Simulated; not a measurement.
Problem. Calculated with a radial shooting solver on a logarithmic mesh with Libxc functionals: Dirac Kohn-Sham, PBEsol, spin-unpolarised, spherical densities, finite nucleus; open shells fill j = l - 1/2 first; Fermi nuclear charge, rms radius of each element as measured or else 0.836 A^(1/3) + 0.57 fm. Each species is in its NIST ground configuration. Rank Xe4+, Ne4+, Rn4+, Ar4+, Kr4+ by mean radius of the outermost orbital (bohr), largest first.

Solution. Rn4+ 1.96, Xe4+ 1.90, Kr4+ 1.58, Ar4+ 1.33, Ne4+ 0.765.

Timing: 10 timed runs behind this took 0.05 to 0.22 s of wall time each (median 0.13 s), on one thread (processor not recorded).
